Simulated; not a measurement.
Consider the formal exchange of groups at the Si–O bond: `N[Si](O)(O)S` + `C=N` → `N=C[Si](N)(O)S` + H₂O.

Calculated with an electronic-structure code (gas phase, PBE0-D4/def2-TZVP geometries, no zero-point term in ΔE). CCSD(T)/CBS adds triple-zeta CCSD(T) − MP2 to the extrapolated MP2 energy (def2 sets, frozen cores). This one scheme is used for every species. Functionals use def2-TZVPP. B3LYP here is the variant with VWN-RPA as its local correlation; programs differ in this. One conformer a species, not always the lowest.

`N[Si](O)(O)S`:

Cartesian coordinates in Å:
```
N 0.463 0.421 -1.335
Si -0.235 -0.043 0.142
O 0.171 -1.628 0.241
O -1.842 0.262 0.164
S 0.352 1.015 1.901
H 0.471 1.383 -1.628
H 1.246 -0.096 -1.699
H 0.048 -2.036 1.099
H -2.323 0.013 -0.627
H 1.650 0.708 1.741
```

`C=N`:

Z-matrix (Å, degrees):
```
C
N 1 1.261
H 1 1.096 2 124.9
H 1 1.092 2 118.8 3 -180.0
H 2 1.021 1 111.0 3 -0.0
```

`N=C[Si](N)(O)S`:

Z-matrix (Å, degrees):
```
Si
C 1 1.890
O 1 1.636 2 102.4
N 1 1.699 2 108.9 3 127.1
S 1 2.130 2 112.8 3 -118.6
N 2 1.272 1 115.6 3 -0.5
H 2 1.099 1 122.2 3 178.3
H 3 0.970 1 109.3 2 0.4
H 4 1.007 1 120.1 2 161.5
H 4 1.008 1 121.1 2 -50.6
H 5 1.343 1 93.1 2 89.8
H 6 1.021 2 112.9 1 178.9
```

H₂O:

Z-matrix (Å, degrees):
```
O
H 1 0.960
H 1 0.960 2 105.1
```

CCSD(T)/CBS gives +107.9 kJ/mol.

Q: Another level gave +111.8 kJ/mol. Which?
A. PBE0/def2-TZVPP
B. B3LYP/def2-TZVPP
C. HF/def2-TZVPP
D. r2SCAN-D4/def2-TZVPP

A: D. r2SCAN-D4 111.8, PBE0 107.2, HF/def2-TZVPP 135.2, B3LYP 116.8 kJ/mol.

Largest T1 diagnostic among the species: 0.012.

From PBE to PBE0 (25 % exact exchange), in def2-TZVPP and without D4, ΔE moves by +5.5 kJ/mol. In def2-TZVPP, CCSD(T) changes the Hartree–Fock value by −24.8 kJ/mol (the triples alone add −4.3 kJ/mol) and MP2 changes it by −25.3 kJ/mol. The D4 term adds −6.6 kJ/mol with B3LYP and −3.9 kJ/mol with PBE0; it sums over pairs of atoms, weighted by their polarisabilities, and B3LYP, whose exchange is more repulsive, gets the larger term.

CCSD(T)/CBS has its own doubt, a few kJ/mol and more with outer-core shells, so smaller differences from it don't rank the levels.

Wall times of runs on species here (3 to 12 atoms): PBE0-D4/def2-TZVPP single point (4 runs), 0.2 to 3.9 s each on 2 to 4 threads, plus one NVIDIA H100 GPU for one of the runs; r2SCAN-D4/def2-TZVPP single point (4 runs), 0.45 to 6 s each on 2 to 4 threads, plus one NVIDIA H100 GPU for one of the runs; PBE0-D4/def2-TZVP vibrational analysis (3 runs), 0.8 s to 2.6 min each on 2 to 4 threads; PBE0-D4/def2-TZVP relaxation (4 runs), 0.8 to 54 s each on 2 to 4 threads, plus one NVIDIA H100 GPU for one of the runs. They ran on AMD EPYC 7R13 or Arm Neoverse V1 (where recorded). Some hosts and some GPUs were shared, and the program was a development build.
